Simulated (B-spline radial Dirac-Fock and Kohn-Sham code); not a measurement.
**Compton profile of No**

System: atomic nobelium in the configuration 1s2 2s2 2p6 3s2 3p6 3d10 4s2 4p6 4d10 4f14 5s2 5p6 5d10 5f14 6s2 6p6 7s1 7p1 (not the ground configuration).

The computed values come from an atomic code on a B-spline grid: the impulse approximation on relativistic Hartree-Fock (Dirac-Fock) wave functions, averaged over the configuration. pz is in atomic units of momentum; subshell profiles are per electron, for a selection of subshells; open shells are spread over both j values by their weights.

```tsv
pz	J total	J 2s1/2	J 4f7/2	J 5f5/2	J 7p3/2
0	13.05	0.0227	0.0397	0.136	1.65
0.1	12.82	0.0227	0.0397	0.136	1.61
0.2	12.05	0.0227	0.0397	0.136	1.27
0.3	11.03	0.0227	0.0397	0.136	0.716
0.4	10.22	0.0227	0.0397	0.136	0.304
0.5	9.699	0.0227	0.0397	0.136	0.107
0.6	9.366	0.0227	0.0397	0.136	0.0366
0.8	8.843	0.0227	0.0397	0.136	0.0145
1	8.294	0.0226	0.0397	0.135	0.0138
1.2	7.735	0.0226	0.0397	0.133	0.0107
1.4	7.227	0.0226	0.0397	0.131	0.00700
1.6	6.794	0.0226	0.0397	0.127	0.00414
1.8	6.429	0.0225	0.0397	0.122	0.00232
2	6.115	0.0225	0.0397	0.116	0.00131
2.5	5.425	0.0224	0.0397	0.0981	0.000541
3	4.758	0.0222	0.0396	0.0789	0.000501
4	3.524	0.0219	0.0395	0.0452	0.000344
5	2.668	0.0215	0.0389	0.0228	0.000135
7	1.861	0.0204	0.0357	0.00477	5.01e-05
10	1.237	0.0183	0.0260	0.00171	2.69e-05
15	0.6359	0.0140	0.0104	0.00123	5.58e-06
20	0.3679	0.00986	0.00336	0.000485	4.12e-06
30	0.1516	0.00389	0.000342	5.59e-05	< 1e-6
40	0.07463	0.00135	4.22e-05	7.33e-06	< 1e-6
60	0.02509	0.000526	1.29e-06	< 1e-6	< 1e-6
100	0.006317	0.000395	< 1e-6	< 1e-6	< 1e-6
```

J(0) = 13.05. The 7s1/2 subshell gives the largest part, 13 %.

Mean momentum ⟨p⟩ by subshell (a.u.): 1s1/2 138, 2s1/2 48.9, 2p1/2 62.8, 2p3/2 46.7, 3s1/2 23.7, 3p1/2 28.1, 3p3/2 23.3, 3d3/2 28.0, 3d5/2 26.7, 4s1/2 12.7, 4p1/2 14.4, 4p3/2 12.4, 4d3/2 14.1, 4d5/2 13.5, 4f5/2 15.0, 4f7/2 14.7, 5s1/2 6.63, 5p1/2 7.16, 5p3/2 6.21, 5d3/2 6.40, 5d5/2 6.13, 5f5/2 5.10, 5f7/2 4.91, 6s1/2 2.73, 6p1/2 2.77, 6p3/2 2.16, 7s1/2 0.625, 7p1/2 0.489, 7p3/2 0.420.
